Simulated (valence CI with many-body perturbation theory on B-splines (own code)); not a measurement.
Cm⁹¹⁺: one-electron terms

Level of theory: configuration interaction combined with many-body perturbation theory (CI+MBPT): three valence electrons over a frozen Dirac-Fock core [He], a basis of 11 s, 11 p, 10 d, 8 f, 5 g, 2 h functions for each j, with the one-electron correlation potential Σ1, the two-electron term Σ2, the three-electron term Σ3, Breit, model QED; selected CI, second order for the rest, scaled by the run's own slope (own B-spline code, finite nucleus).

No measured spectrum was set against this ion. As an estimate, large intervals hold to a few tenths of a per cent, small ones and those within an open d or f shell to about a per cent.

These are the spectroscopic orbitals of the CI (the correlating ones are not listed), shaped by the core and the other valence electrons. h is the expectation value of the core's Dirac-Fock operator, without the valence repulsion; Σ1 is computed up to l = 3 at one energy for each symmetry, that of its lowest orbital but kept below the first core excitation, so for empty shells it is not the orbital's own correlation shift; Breit and QED include the response of the core.

```csv
Orbital,h (hartree),Σ1 (cm⁻¹),Breit (cm⁻¹),QED (cm⁻¹),⟨r⟩ (bohr)
2s1/2,-1344.6,-1983,324537,450099,0.05126
3s1/2,-572.4,-533,87959,128733,0.1228
4s1/2,-312.22,-212,33970,52035,0.2273
5s1/2,-195.64,-105,16730,25865,0.3643
6s1/2,-133.82,-59.1,9428,14647,0.5340
7s1/2,-97.207,-36.6,5826,9077,0.7361
2p1/2,-1333.3,-6893,665886,65957,0.04100
3p1/2,-569.39,-1676,170284,14232,0.1131
4p1/2,-311.02,-653,64179,5482,0.2179
5p1/2,-195.05,-320,31376,2678,0.3554
6p1/2,-133.48,-180,17617,1504,0.5254
7p1/2,-97.001,-111,10864,928,0.7280
2p3/2,-1141.4,-2550,160061,79189,0.05096
3p3/2,-512.16,-637,47126,21190,0.1276
4p3/2,-287.22,-253,26998,8613,0.2373
5p3/2,-183.03,-126,13646,4321,0.3796
6p3/2,-126.61,-71.5,7823,2467,0.5547
7p3/2,-92.71,-44.5,4896,1541,0.7620
3d3/2,-511.33,-279,5633,762,0.1066
4d3/2,-286.87,-125,3146,759,0.2165
5d3/2,-182.85,-65.6,1447,475,0.3592
6d3/2,-126.5,-38.3,876,300,0.5345
7d3/2,-92.646,-24.2,566,197,0.7422
3d5/2,-497.36,-202,1688,6420,0.1111
4d5/2,-280.91,-89.6,955,3089,0.2221
5d5/2,-179.8,-46.7,447,1658,0.3660
6d5/2,-124.74,-27.3,272,981,0.5426
7d5/2,-91.536,-17.3,176,626,0.7514
4f5/2,-280.87,-19.8,32.7,-679,0.1901
5f5/2,-179.77,-11.5,27.3,-316,0.3340
6f5/2,-124.73,-7.0,15.2,-173,0.5107
7f5/2,-91.529,-4.6,10.7,-105,0.7199
4f7/2,-278.06,-17.4,10.1,689,0.1931
5f7/2,-178.33,-9.9,8.4,384,0.3375
6f7/2,-123.89,-6.1,4.4,232,0.5147
7f7/2,-91.001,-3.9,3.1,150,0.7244
5g7/2,-178.32,,0.1,-232,0.2942
6g7/2,-123.89,,0.1,-134,0.4714
7g7/2,-91,,0.1,-84.2,0.6813
5g9/2,-177.48,,0.0,186,0.2964
6g9/2,-123.39,,0.0,109,0.4739
7g9/2,-90.689,,0.0,69.4,0.6841
6h9/2,-123.39,,,,0.4196
6h11/2,-123.07,,,,0.4215
```

Among the shells of the start configuration 2s2 2p1, Σ1 is largest in size for 2p1/2, where it is 0.0024 % of h.

Lowest root of each symmetry, sizes in configuration state functions:

```
   J  Parity  Roots  Reference  Variational  Second order  Change by selected CI (cm⁻¹)  Change by second order (cm⁻¹)
 1/2    even     28         82        15087          7439                        -27906                              0
 3/2    even     33        120        25414         22211                        -15403                              0
 5/2    even     27        121        27785         34487                        -17475                             -1
 7/2    even     13         89        21772         29518                         -7628                             -6
 9/2    even      6         60        13565         20402                        -11921                             -5
11/2    even      1         26         3513          6638                         -7527                              0
13/2    even      1         10         4274          5562                        -10413                             -1
 1/2     odd     27         80        14816          9048                        -24909                              0
 3/2     odd     35        122        25242         22444                        -18664                              0
 5/2     odd     25        116        26533         34893                        -18777                             -1
 7/2     odd     15         92        22742         32668                        -13130                             -3
 9/2     odd      5         55        11446         17569                         -7503                             -5
11/2     odd      2         29         5612         11380                        -10458                             -2
```

Run time: the run behind this took 73 s of wall time on one thread of Arm Neoverse V2. The host was shared, so the time is rough.
